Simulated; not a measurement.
Reactions of C2F2O2, SMILES `O=C(F)C(=O)F`.

Computed with an electronic-structure code on PBE0-D4/def2-TZVP structures; ΔE is electronic, products minus reactants. CCSD(T)/CBS adds triple-zeta CCSD(T) − MP2 to the extrapolated MP2 energy (def2 sets, frozen cores). Small cases extrapolate CCSD(T) itself. Functionals use def2-TZVPP. No spin–orbit coupling; open shells (•) take unrestricted orbitals. Spin–orbit coupling would lower the free atoms: a little for C, F, O. One conformer a species, not always the lowest.

```
                                            reaction  CCSD(T)/CBS(def2) (kcal/mol)
`O=C(F)C(=O)F` + benzene → `O=C(F)c1ccccc1` + `O=CF`                         -14.0
                 `O=C(F)C(=O)F` → 2 C• + 2 F• + 2 O•                             ?
           `O=C(F)C(=O)F` + H–F → `O=C(F)F` + `O=CF`                          -1.8
               `O=C(F)C(=O)F` + H₂ → `O=CF` + `O=CF`                         -17.5
```

Problem. Fill in the missing values. (An estimate is asked.)

Solution. The calculation gave: `O=C(F)C(=O)F` → 2 C• + 2 F• + 2 O•: +677.2 kcal/mol.

Largest T1 diagnostic: 0.016, for `O=C(F)C(=O)F`.

Extrapolated directly: `O=C(F)C(=O)F` → 2 C• + 2 F• + 2 O•; `O=C(F)C(=O)F` + H–F → `O=C(F)F` + `O=CF`; `O=C(F)C(=O)F` + H₂ → `O=CF` + `O=CF`.

Wall times of runs on species here: PBE0-D4/def2-TZVP vibrational analysis (6 runs), 0.15 s to 4 min each. They ran on 2 to 4 threads of various AMD EPYC, Arm Neoverse and Intel Xeon processors (where recorded), plus one NVIDIA H100 GPU for 2 of the runs. Some shared hosts and GPUs; development build.
